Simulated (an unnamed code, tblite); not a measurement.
Removing and adding an electron: Cu(CO)Br (CuCBrO). Total charge 0; singlet. Geometry: PBE0-D4/def2-SVP. The unnamed code, gas phase; energy differences of separate SCF runs; the oxidised species was run as a doublet alone; the reduced species was run as a doublet alone.

```xyz
4

Cu    0.1356   -0.2555   -0.5701
C    -0.2296    0.4573    1.0638
O    -0.4686    0.9098    2.0706
Br    0.5626   -1.1116   -2.5643
```

The xTB rows come from tblite. HOMO above LUMO, or a gap near zero within one spin, warns that the state may not be the lowest or that an electron is smeared out.

Task: Estimate orbital energies and vertical ionisation energies and electron affinities at: GFN1-xTB; GFN2-xTB; PBE-D4/def2-TZVP; PBE-D4/def2-TZVPD; r2SCAN-D4/def2-TZVP; r2SCAN-D4/def2-TZVPD; PBE0-D4/def2-TZVP; PBE0-D4/def2-TZVPD.

Result: 
| level | −HOMO (eV) | vertical IE (eV) | −LUMO (eV) | vertical EA (eV) | HOMO–LUMO gap (eV) | IE − EA (eV) | remarks |
| --- | --- | --- | --- | --- | --- | --- | --- |
| GFN1-xTB | 11.50 | 14.60 | 9.04 | 5.38 | 2.46 | 9.22 | – |
| GFN2-xTB | 10.86 | 14.33 | 9.21 | 5.21 | 1.65 | 9.12 | – |
| PBE-D4/def2-TZVP | 6.40 | 9.69 | 3.48 | – | 2.92 | – | gap within one spin near zero (+1 doublet) |
| PBE-D4/def2-TZVPD | 6.49 | – | 3.55 | 0.55 | 2.94 | – | HOMO above zero (-1 doublet) |
| r2SCAN-D4/def2-TZVP | 6.65 | 9.77 | 3.36 | – | 3.29 | – | – |
| r2SCAN-D4/def2-TZVPD | 6.71 | – | 3.42 | 0.60 | 3.29 | – | HOMO above zero (-1 doublet) |
| PBE0-D4/def2-TZVP | 7.43 | 9.69 | 2.61 | – | 4.82 | – | – |
| PBE0-D4/def2-TZVPD | 7.50 | – | 2.69 | 0.64 | 4.80 | – | HOMO above zero (-1 doublet) |

   A HOMO above zero means that the electron is unbound at that level or that self-interaction error raises the level; the energy of removing that electron tells which. Raw xTB energy differences between charge states are shifted by several eV; the methods need an empirical correction for them.

Timing (inputs of 4 atoms), wall time on Arm Neoverse V2: PBE0-D4/def2-TZVP single point in the unnamed code (2 runs), 1.9 to 18 s each on 4 threads; PBE-D4/def2-TZVPD single point in the unnamed code (2 runs), 1.9 to 25 s each on 4 threads; r2SCAN-D4/def2-TZVPD single point in the unnamed code (2 runs), 3.7 to 94 s each on 4 threads. The hosts were shared, and the unnamed code was a development build.
